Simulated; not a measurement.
C2H6SSi can be A, `CC1[SiH2]S1`, or B, `S[SiH]1CC1`.

Program: an electronic-structure code. Geometries: PBE0-D4/def2-TZVP. ΔE: electronic, gas phase. CBS: MP2 limit from def2 TZ/QZ plus the TZ coupled-cluster correction, frozen cores. Functionals use def2-TZVPP. B3LYP here is the variant with VWN-RPA as its local correlation; programs differ in this. Each species was taken in one conformer, which may not be the lowest.

**Question.** Which isomer does CCSD(T)/CBS put lower? Give the gap. (An estimate is asked.)

**Answer.** Computed: A, by 19.0 kJ/mol.

**Question.** Give E(B) − E(A) in kJ/mol with r2SCAN-D4, BLYP-D4, B3LYP, PBE0-D4, CCSD(T)/def2-SVP, CCSD(T)/def2-TZVPP, LDA (SPW92). (Estimate.)

**Answer.** The program gave: r2SCAN-D4 13.8, BLYP-D4 18.2, B3LYP 14.7, PBE0-D4 14.5, CCSD(T)/def2-SVP 22.4, CCSD(T)/def2-TZVPP 17.1, LDA (SPW92) 11.7. None reverses the order clearly.

**Question.** Does the order hold for the free energy at 298.15 K (harmonic terms from PBE0-D4)? (An estimate is asked.)

**Answer.** The program gave: Yes: G(B) − G(A) = +13.2 kJ/mol, for one conformer each.

Largest T1 diagnostic: 0.012.

Leaving LDA and LC-ωPBE aside and taking each functional with its dispersion term where it has one, the values, not all of them listed here, spread over 5.8 kJ/mol, from ωB97M-V to revPBE-D4. At CCSD(T), def2-SVP lies +3.4 kJ/mol from the extrapolated value and def2-TZVPP −1.8 kJ/mol.

Wall-clock times of runs on species here (10 atoms): revPBE-D4/def2-TZVPP single point (2 runs), 2.7 to 3.1 s each; CCSD(T)/def2-SVP single point (2 runs), 3.6 to 4.4 s each; B97M-V/def2-TZVPP single point (2 runs), 10 to 14 s each; PBE0-D4/def2-TZVP vibrational analysis (2 runs), 2.9 to 3.2 min each. They ran on 2 threads of Arm Neoverse V1 or Intel Xeon at 2.6 GHz. The hosts were shared, and the program was a development build.
